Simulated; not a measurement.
Someone proposes this structure and relaxes it. [HgH3]−, start shape: trigonal planar.

```xyz
4

Hg     0.0000     0.0000     0.0000
H      1.5928     0.0000     0.0000
H     -0.7964     1.3794     0.0000
H     -0.7964    -1.3794     0.0000
```
Charge -1, spin multiplicity 1.

Describe the outcome of relaxing it with CCSD(T)/def2-TZVPD with def2 ECPs, restricted, no frozen orbitals.

After 3 energy evaluations the energy has fallen by 11.4 kcal/mol and the intended bonds are there, in a shape that is trigonal planar. The end point (D3h): minimum.

Final distances Hg1–H2 1.754 Å, Hg1–H3 1.754 Å, Hg1–H4 1.754 Å; angles at Hg1 120, 120, 120°.

Frozen orbitals beyond the core potentials: 0. Spin–orbit coupling is left out, which matters for heavy atoms. Bonds are judged by distance (1.2 times the sum of covalent radii, 1.32 for bridging hydrogen, 1.5 where pieces are held stiffly; atoms across a flat four-ring of two O, N, S or halogen bridges, and doubly bridged s-block atoms, are not joined).
